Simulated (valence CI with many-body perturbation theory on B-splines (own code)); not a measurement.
**Cm⁸²⁺: electric-dipole lines**

Computed by configuration interaction combined with many-body perturbation theory (CI+MBPT): four valence electrons over a frozen Dirac-Fock core [Ne], radial functions for each j: 11 s, 11 p, 10 d, 8 f, 5 g, 2 h, with the one-electron correlation potential Σ1 (screened to all orders), the two-electron term Σ2, the three-electron term Σ3, Breit, model QED; selected single and double excitations, second order for the rest, scaled by the run's own slope (own B-spline code, finite nucleus).

The last digits are not significant, and no measured levels were compared; by estimate large intervals hold to a few tenths of a per cent, small ones and those within an open d or f shell to about a per cent. Among the levels kept, up to 600 cm⁻¹ of a level comes from second order outside the variational space, and about a tenth of that is noise between levels of different J, which matters for small intervals.

Lines 151 to 200 of 542 in falling wavelength, among levels below 4970.0 eV, chosen from the strongest by gf and those to the six lowest levels. Wavelengths and rates use the calculated energies. Electric multipoles are in the length gauge, E1 and E2 with the static RPA response of the core. Weak lines are less certain than strong ones. Lines between different terms over intervals too small for the method are left out, as are lines whose strength nearly cancels. Where a level lies close to another of its J and parity, the split of strength between their lines is uncertain. The highest levels of a list are the least certain.

Levels are named by their leading jj configuration (3d3/2^4 stands for four electrons in 3d with j = 3/2), which in mixed levels can hold well under half, so a name can repeat and another be missing. Letters in brackets count levels of one name in rising energy.

| λ vac (nm) | Upper | Lower | A (s⁻¹) | S (a.u.) with core polarisation | S without |
| --- | --- | --- | --- | --- | --- |
| 2.044 | (3s 3p1/2 3p3/2 3d5/2) J=1 [c] | (3s 3p1/2 3p3/2^2) J=1 [a] | 8.48e+11 | 1.07e-02 | 1.08e-02 |
| 2.044 | (3p1/2^2 3p3/2 3d5/2) J=3 | (3p1/2^2 3p3/2^2) J=2 | 1.22e+12 | 3.59e-02 | 3.62e-02 |
| 2.042 | (3s 3p1/2 3d3/2 3d5/2) J=4 [a] | (3s 3p1/2 3p3/2 3d3/2) J=3 [a] | 7.32e+11 | 2.77e-02 | 2.79e-02 |
| 2.042 | (3s 3p1/2 3d5/2^2) J=0 | (3s 3p1/2 3p3/2 3d5/2) J=1 [b] | 1.37e+12 | 5.76e-03 | 5.81e-03 |
| 2.041 | (3p1/2^2 3d3/2 3d5/2) J=4 | (3s 3p1/2 3d3/2^2) J=3 | 5.00e+11 | 1.89e-02 | 1.90e-02 |
| 2.040 | (3s 3p1/2 3d3/2 3d5/2) J=3 [a] | (3s 3p1/2 3p3/2 3d3/2) J=2 [a] | 9.67e+11 | 2.84e-02 | 2.86e-02 |
| 2.039 | (3s 3p1/2 3d3/2 3d5/2) J=2 [c] | (3s 3p1/2 3p3/2 3d3/2) J=1 [b] | 7.00e+11 | 1.46e-02 | 1.48e-02 |
| 2.039 | (3s 3p1/2 3d3/2 3d5/2) J=5 | (3s 3p1/2 3p3/2 3d3/2) J=4 | 1.05e+12 | 4.81e-02 | 4.85e-02 |
| 2.039 | (3s 3p1/2 3d5/2^2) J=2 [a] | (3s 3p1/2 3p3/2 3d5/2) J=3 [a] | 3.26e+11 | 6.81e-03 | 6.88e-03 |
| 2.038 | (3s 3p1/2 3p3/2 3d5/2) J=3 [a] | (3s 3p1/2 3p3/2^2) J=2 [a] | 1.49e+12 | 4.36e-02 | 4.40e-02 |
| 2.036 | (3s^2 3d3/2 3d5/2) J=1 | (3s^2 3p3/2 3d3/2) J=0 | 6.36e+11 | 7.94e-03 | 8.02e-03 |
| 2.035 | (3s^2 3d3/2 3d5/2) J=1 | (3s^2 3p3/2 3d3/2) J=1 | 5.87e+11 | 7.33e-03 | 7.40e-03 |
| 2.034 | (3s 3p3/2^2 3d5/2) J=2 [c] | (3s 3p3/2^3) J=1 | 2.28e+12 | 4.75e-02 | 4.79e-02 |
| 2.034 | (3s 3p1/2 3d5/2^2) J=3 [a] | (3s 3p1/2 3p3/2 3d5/2) J=4 [b] | 1.84e+11 | 5.34e-03 | 5.39e-03 |
| 2.032 | (3s 3p1/2 3p3/2 3d5/2) J=2 [c] | (3s 3p1/2 3p3/2^2) J=2 [b] | 4.23e+11 | 8.76e-03 | 8.84e-03 |
| 2.031 | (3s 3p1/2 3p3/2 3d5/2) J=1 [b] | (3s 3p1/2 3p3/2^2) J=0 | 7.22e+11 | 8.96e-03 | 9.04e-03 |
| 2.029 | (3s 3p1/2 3p3/2 3d5/2) J=3 [d] | (3s 3p1/2 3p3/2^2) J=2 [b] | 1.33e+12 | 3.85e-02 | 3.89e-02 |
| 2.026 | (3p1/2^2 3d5/2^2) J=2 | (3p1/2^2 3p3/2 3d5/2) J=2 | 8.07e+11 | 1.66e-02 | 1.67e-02 |
| 2.025 | (3s 3p1/2 3d3/2 3d5/2) J=4 [c] | (3s 3p1/2 3p3/2 3d3/2) J=3 [c] | 4.96e+11 | 1.83e-02 | 1.84e-02 |
| 2.024 | (3s 3p1/2 3d3/2 3d5/2) J=1 [a] | (3s 3p1/2 3p3/2 3d3/2) J=1 [a] | 5.60e+11 | 6.88e-03 | 6.94e-03 |
| 2.024 | (3s 3p1/2 3d3/2 3d5/2) J=2 [a] | (3s 3p1/2 3p3/2 3d3/2) J=2 [a] | 4.62e+11 | 9.45e-03 | 9.54e-03 |
| 2.023 | (3s 3p1/2 3d3/2 3d5/2) J=4 [b] | (3s 3p1/2 3p3/2 3d3/2) J=4 | 1.70e+11 | 6.27e-03 | 6.33e-03 |
| 2.018 | (3s^2 3p3/2 3d5/2) J=3 | (3s^2 3p3/2^2) J=2 | 2.17e+12 | 6.16e-02 | 6.22e-02 |
| 2.018 | (3s 3p1/2 3d5/2^2) J=1 [b] | (3s 3p1/2 3p3/2 3d5/2) J=1 [c] | 6.09e+11 | 7.41e-03 | 7.47e-03 |
| 2.016 | (3s 3p1/2 3d5/2^2) J=1 [b] | (3s 3p1/2 3p3/2 3d5/2) J=2 [c] | 5.14e+11 | 6.23e-03 | 6.29e-03 |
| 2.014 | (3s 3p1/2 3d3/2 3d5/2) J=1 [a] | (3s 3p1/2 3p3/2 3d3/2) J=0 | 6.53e+11 | 7.90e-03 | 7.98e-03 |
| 2.014 | (3s 3p1/2 3d5/2^2) J=3 [a] | (3s 3p1/2 3p3/2 3d5/2) J=3 [b] | 1.13e+12 | 3.19e-02 | 3.22e-02 |
| 2.014 | (3s^2 3d5/2^2) J=0 | (3s^2 3p3/2 3d5/2) J=1 | 2.91e+12 | 1.17e-02 | 1.18e-02 |
| 2.013 | (3s^2 3d3/2 3d5/2) J=4 | (3s^2 3p3/2 3d3/2) J=3 | 1.22e+12 | 4.41e-02 | 4.45e-02 |
| 2.010 | (3p1/2^2 3d3/2 3d5/2) J=1 | (3p1/2^2 3p3/2 3d3/2) J=0 | 4.22e+11 | 5.07e-03 | 5.12e-03 |
| 2.008 | (3p1/2^2 3d5/2^2) J=0 | (3p1/2^2 3p3/2 3d5/2) J=1 | 1.83e+12 | 7.32e-03 | 7.39e-03 |
| 2.007 | (3s 3p1/2 3d5/2^2) J=2 [b] | (3s 3p1/2 3p3/2 3d5/2) J=2 [b] | 7.23e+11 | 1.44e-02 | 1.45e-02 |
| 2.005 | (3s 3p1/2 3p3/2 3d5/2) J=4 [c] | (3s 3p1/2 3p3/2^2) J=3 | 9.80e+11 | 3.51e-02 | 3.54e-02 |
| 2.005 | (3p1/2^2 3d3/2 3d5/2) J=3 | (3s 3p1/2 3d3/2^2) J=2 [a] | 3.58e+11 | 9.98e-03 | 1.01e-02 |
| 1.999 | (3p1/2^2 3d5/2^2) J=4 | (3p1/2^2 3p3/2 3d5/2) J=4 | 3.66e+11 | 1.30e-02 | 1.31e-02 |
| 1.997 | (3s 3p1/2 3d5/2^2) J=2 [a] | (3s 3p1/2 3p3/2 3d5/2) J=2 [a] | 1.48e+12 | 2.91e-02 | 2.94e-02 |
| 1.996 | (3s 3p1/2 3d5/2^2) J=5 | (3s 3p1/2 3p3/2 3d5/2) J=5 | 5.81e+11 | 2.51e-02 | 2.53e-02 |
| 1.996 | (3s^2 3d5/2^2) J=2 | (3s^2 3p3/2 3d5/2) J=2 | 1.68e+12 | 3.29e-02 | 3.33e-02 |
| 1.994 | (3s^2 3d5/2^2) J=4 | (3s^2 3p3/2 3d5/2) J=4 | 6.63e+11 | 2.33e-02 | 2.36e-02 |
| 1.993 | (3p1/2^2 3d5/2^2) J=4 | (3s 3p1/2 3d3/2 3d5/2) J=3 [a] | 1.47e+11 | 5.15e-03 | 5.20e-03 |
| 1.990 | (3s 3p1/2 3d3/2 3d5/2) J=4 [c] | (3s 3p1/2 3p3/2 3d3/2) J=3 [b] | 6.13e+11 | 2.15e-02 | 2.17e-02 |
| 1.990 | (3s 3p3/2^2 3d5/2) J=3 [c] | (3s 3p3/2^3) J=2 | 1.72e+12 | 4.69e-02 | 4.73e-02 |
| 1.990 | (3s 3p1/2 3p3/2 3d5/2) J=3 [b] | (3s 3p1/2 3p3/2^2) J=2 [a] | 1.97e+11 | 5.36e-03 | 5.41e-03 |
| 1.983 | (3s 3p1/2^2 3d5/2) J=2 | (3s 3p1/2^2 3p3/2) J=2 | 1.66e+11 | 3.20e-03 | 3.23e-03 |
| 1.982 | (3s 3p3/2^2 3d5/2) J=2 [b] | (3s 3p3/2^3) J=2 | 4.12e+11 | 7.93e-03 | 8.01e-03 |
| 1.977 | (3s 3p1/2 3d5/2^2) J=1 [a] | (3s 3p1/2 3p3/2 3d5/2) J=1 [a] | 6.71e+11 | 7.67e-03 | 7.74e-03 |
| 1.969 | (3s 3p1/2 3d5/2^2) J=4 [a] | (3s 3p1/2 3p3/2 3d5/2) J=4 [a] | 6.42e+11 | 2.18e-02 | 2.20e-02 |
| 1.967 | (3s 3p1/2 3d5/2^2) J=3 [a] | (3s 3p1/2 3p3/2 3d5/2) J=3 [a] | 1.87e+11 | 4.91e-03 | 4.96e-03 |
| 1.961 | (3p1/2^2 3d5/2^2) J=2 | (3s 3p1/2 3d3/2 3d5/2) J=2 [a] | 3.68e+11 | 6.85e-03 | 6.92e-03 |
| 1.929 | (3s 3p1/2 3p3/2 3d5/2) J=3 [c] | (3s 3p1/2 3p3/2^2) J=2 [a] | 2.46e+11 | 6.11e-03 | 6.16e-03 |

Timing: the calculation behind this needed 87 s of wall time on one thread of Intel Xeon Platinum 8559C (Emerald Rapids). The host was shared with other jobs.
